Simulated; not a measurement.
Results of a calculation; reference values are marked as such.
All-electron atom: Ge+ in [Ar] 3d10 4s2 4p1. Code: a radial shooting solver on a logarithmic mesh with Libxc functionals. Model: scalar-relativistic Kohn-Sham, PBE, spin-unpolarised, spherical densities, finite nucleus; Fermi nuclear charge, rms radius 4.0742 fm.

Normalised radial functions P(r) = r R(r), r in bohr:

r	2s	4s
0.002708	0.2999	0.0347
0.003103	0.3378	0.0391
0.003555	0.3798	0.0440
0.004105	0.4289	0.0496
0.004703	0.4797	0.0555
0.005388	0.5350	0.0619
0.006173	0.5946	0.0688
0.007073	0.6580	0.0761
0.008103	0.7248	0.0838
0.009284	0.7938	0.0917
0.01064	0.8638	0.0997
0.01219	0.9326	0.1076
0.01396	0.9978	0.1149
0.01599	1.0558	0.1214
0.01832	1.1026	0.1265
0.02116	1.1340	0.1297
0.02425	1.1404	0.1299
0.02778	1.1173	0.1265
0.03182	1.0575	0.1185
0.03646	0.9539	0.1053
0.04177	0.8000	0.0860
0.04786	0.5911	0.0601
0.05483	0.3256	0.0274
0.06282	0.0060	-0.0114
0.07197	-0.3597	-0.0550
0.08245	-0.7565	-0.1011
0.09447	-1.1628	-0.1460
0.1082	-1.5502	-0.1850
0.125	-1.9039	-0.2137
0.1432	-2.1501	-0.2226
0.1641	-2.2827	-0.2084
0.188	-2.2850	-0.1674
0.2153	-2.1562	-0.0993
0.2467	-1.9134	-0.0080
0.2827	-1.5905	0.0976
0.3238	-1.2321	0.2039
0.371	-0.8839	0.2942
0.4251	-0.5825	0.3511
0.487	-0.3493	0.3601
0.5579	-0.1886	0.3127
0.6392	-0.0906	0.2094
0.7382	-0.0361	0.0490
0.8458	-0.0130	-0.1332
0.969	-0.0040	-0.3240
1.11	-0.0010	-0.5012
1.272	-0.0002	-0.6452
1.457	0.0000	-0.7411
1.669	0.0000	-0.7808
1.913	0.0000	-0.7632
2.191	0.0000	-0.6945
2.511	0.0000	-0.5879
2.876	0.0000	-0.4615
3.295	0.0000	-0.3345
3.806	0.0000	-0.2170
4.36	0.0000	-0.1309
4.995	0.0000	-0.0711
5.723	0.0000	-0.0342
6.557	0.0000	-0.0144
7.512	0.0000	-0.0052
8.606	0.0000	-0.0016

2s: eigenvalue -1380.8 eV, 1 radial node at r = 0.0630 bohr, <r> = 0.210 bohr, 90 % of the charge inside 0.325 bohr. 4s: eigenvalue -19.859 eV, 3 radial nodes at r = 0.0605, 0.249, 0.767 bohr, <r> = 2.03 bohr, 90 % of the charge inside 3.03 bohr.

Cost: the run behind this took 0.11 s (wall time) on one thread (processor not recorded).
